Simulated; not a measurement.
`N#[C][Ge]([F])([F])[Cl]` → F• + `N#[C][Ge]([F])[Cl]`•  (homolysis of the F–Ge bond)

Computed with an electronic-structure code on PBE0-D4/def2-TZVP structures; ΔE is electronic, products minus reactants. CBS: MP2 limit from def2 TZ/QZ plus the TZ coupled-cluster correction, frozen cores. This one scheme is used for every species, atoms too. DFT in def2-TZVPP. Open shells (•) are unrestricted, without spin–orbit coupling. Spin–orbit coupling would lower the free atoms: a little for F. Bonds to Ge are less sure, by a few kJ/mol each and by 10 to 20 or more in all where they break to atoms, as the def2 sets lack core-valence functions. Scalar relativity is left out up to krypton.

`N#[C][Ge]([F])([F])[Cl]`:

```xyz
6

N     0.763   -2.194   -1.020
C     0.394   -1.198   -0.578
Ge   -0.186    0.444    0.177
F    -1.793    0.256    0.706
F    -0.202    1.625   -1.048
Cl    1.025    1.068    1.763
```

`N#[C][Ge]([F])[Cl]`•:

Cartesian coordinates in Å:
```
N 1.718 -0.474 -1.536
C 0.807 -0.309 -0.849
Ge -0.847 -0.089 0.118
F -0.672 -1.069 1.527
Cl -1.005 1.940 0.739
```

Question: What is ΔE at CCSD(T)/CBS? (An estimate is asked.)

Answer: Computed: +131.0 kcal/mol.

Question: What do these levels give: revPBE-D4, PBE0, LC-ωPBE, MP2/def2-SVP, HF/def2-TZVPP, MP2/def2-TZVPP? (An estimate is asked.)

Answer: The calculation gave: revPBE-D4 120.8, PBE0 122.4, LC-ωPBE 127.5, MP2/def2-SVP 130.2, HF/def2-TZVPP 91.2, MP2/def2-TZVPP 135.4 kcal/mol.

Largest T1 diagnostic among the species: 0.015.

From PBE to PBE0 (25 % exact exchange), in def2-TZVPP and without D4, ΔE moves by −2.8 kcal/mol: exact exchange takes away binding that semilocal exchange gives to molecules. At CCSD(T), def2-SVP lies −8.4 kcal/mol from the extrapolated value and def2-TZVPP −3.4 kcal/mol: correlation converges slowly with the basis, and small sets miss more of it in the bonded molecule than in its fragments.

Wall-clock times of runs on species here (5 to 6 atoms): revPBE-D4/def2-TZVPP single point (2 runs), 0.9 to 2 s each; PBE-D4/def2-TZVPP single point (2 runs), 1.1 to 2.2 s each; PBE0-D4/def2-TZVPP single point (2 runs), 1.5 to 3.8 s each; PBE0-D4/def2-TZVP relaxation (2 runs), 12 to 28 s each; PBE0-D4/def2-TZVP vibrational analysis (2 runs), 58 to 75 s each; CCSD(T)/def2-TZVPP single point (2 runs), 38 s to 3.7 min each. They ran on 4 threads of Arm Neoverse V2 or Intel Xeon 6975P-C. The hosts were shared, and the program was a development build.
